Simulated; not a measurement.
Mn2+, configuration [Ne] 3p6 3d5 4s2 (not the ground configuration).

Calculated with a radial shooting solver on a logarithmic mesh with Libxc functionals: scalar-relativistic Kohn-Sham, PW91, spin-polarised, spherical densities, point nucleus; open shells are filled with parallel spins first.

Energy parts (hartree):
total: -1151.37591
kinetic: 1164.08629
electron-nucleus: -2721.25278
Hartree: 456.88606
exchange-correlation: -51.09548

Orbitals (lengths in bohr, moments of r in powers of bohr; r(90%) holds 90 % of the orbital's charge):
orbital  occ.  eigenvalue (hartree)       <r^4>  r(90%)
1s down     1             -237.9146  0.00006393   0.109
1s up       1             -237.9141  0.00006394   0.109
2s up       1             -28.80961     0.01490   0.434
2s down     1             -28.70856     0.01473   0.432
2p up       3             -24.63758     0.01151   0.405
2p down     3             -24.56039     0.01134   0.404
3s up       0              -4.51699      0.9986    1.24
3s down     0              -4.27243       1.039    1.25
3p up       3              -3.34751       1.310    1.32
3p down     3              -3.10998       1.400    1.34
3d up       5              -1.51250       2.897    1.60
3d down     0              -1.29080       3.796    1.70
4s up       1              -0.90820       55.52    3.38
4s down     1              -0.85985       64.42    3.50
4p up       0              -0.65962       103.5    3.97
4p down     0              -0.62742       121.2    4.13

The highest occupied level is 4s down at -23.398 eV. The configuration is held as typed, so some empty levels lie below it. Spin moment in Bohr magnetons: 5. The density falls to 0.001 e/bohr^3 at r = 3.83 bohr. Summed over all electrons, <r^2> = 24.41 bohr^2, which gives a Langevin (diamagnetic) susceptibility term of -19.3 x 10^-6 cm^3/mol.

Timing: the run behind this took 0.2 s of wall time on one thread (processor not recorded).
